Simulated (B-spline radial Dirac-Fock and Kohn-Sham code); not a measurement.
**Photoemission from Bk at 1070 eV, detector at θ = 54.7°, φ = 180°**

System: neutral berkelium in the configuration [Rn] 5f9 7s2. Model: Dirac-Hartree-Slater photoionisation with a Latter tail; cross sections with all multipoles, angular parameters from the dipole term and its interference with E2. Program: an atomic code on a B-spline grid. Thresholds are tabulated edges, those marked * orbital energies of the model. For linearly polarised light dσ/dΩ = σ/(4π) [1 + β P₂(cos θ) + (δ + γ cos²θ) sin θ cos φ], with θ from the polarisation vector and φ the angle between the beam and the projection of the electron momentum on the plane normal to the polarisation. The dipole factor is 1 + βP₂ and the non-dipole term is the rest of the bracket. Open shells are filled statistically over j.

Input file task.json (cfg lists n, l and occupation; rrms is the nuclear radius in fm):

```json
{"items": [{
  "Z": 97,
  "q": 0,
  "cfg": [[1, 0, 2], [2, 0, 2], [2, 1, 6], [3, 0, 2], [3, 1, 6], [3, 2, 10], [4, 0, 2], [4, 1, 6], [4, 2, 10], [4, 3, 14], [5, 0, 2], [5, 1, 6], [5, 2, 10], [5, 3, 9], [6, 0, 2], [6, 1, 6], [7, 0, 2]],
  "A": 247,
  "rrms": 5.8153,
  "do": "xps",
  "hv": [60, 106.0, 141.0, 289.0, 400, 420.0, 455.0, 582.0, 600, 625.0, 756.0, 800, 888.0, 894.0, 1070.0, 1220.0, 1230.0, 1960.0, 2984.4, 3020.0, 3690.0, 3980.0, 4000, 4460.0, 5200.0, 6000, 11200.0, 12000, 12100.0, 13400.0],
  "edges": {"K": 131556.0, "L1": 25256.0, "L2": 24371.0, "L3": 19435.0, "M1": 6545.0, "M2": 6138.0, "M3": 4976.0, "M4": 4353.0, "M5": 4127.0, "N1": 1748.0, "N2": 1558.0, "N3": 1249.0, "N4": 955.0, "N5": 898.0, "N6": 511.0, "N7": 495.0, "O1": 399.0, "O2": 326.0, "O3": 237.0, "O4": 130.0, "O5": 117.0}
}]}
```

Launch: `python xray2_run.py task.json out`

```csv
subshell,threshold (eV),σ (kb),β,γ,δ,dipole factor,non-dipole term,dσ/dΩ (kb/sr)
4d3/2,955.0,204,-0.33,0.02,0.007,1.000,-0.010,16.1
4d5/2,898.0,345,-0.11,-0.12,0.167,1.000,-0.103,24.6
4f5/2,511.0,836,0.59,-0.06,0.013,1.001,+0.006,66.9
4f7/2,495.0,1080,0.63,-0.06,0.015,1.001,+0.005,86.5
5s,399.0,17.0,1.30,0.65,0.006,1.001,-0.183,1.11
5p1/2,326.0,12.6,0.72,0.54,0.032,1.001,-0.174,0.828
5p3/2,237.0,57.2,0.93,0.34,0.027,1.001,-0.114,4.03
5d3/2,130.0,59.0,0.66,0.22,0.023,1.001,-0.080,4.33
5d5/2,117.0,91.0,1.04,0.21,0.013,1.001,-0.069,6.75
5f5/2,9.29*,45.3,0.93,-0.02,0.019,1.001,-0.010,3.57
5f7/2,7.65*,56.8,0.96,-0.02,0.021,1.001,-0.011,4.48
6s,58.40*,3.98,1.41,0.62,0.003,1.001,-0.172,0.263
6p1/2,37.02*,2.58,0.99,0.62,0.003,1.001,-0.172,0.170
6p3/2,24.13*,9.18,1.06,0.34,0.012,1.001,-0.103,0.656
7s,5.42*,0.324,1.42,0.62,0.003,1.001,-0.170,0.0214
```

Values without a named source are computed, but for edge energies of neutral atoms, which are taken from tables.
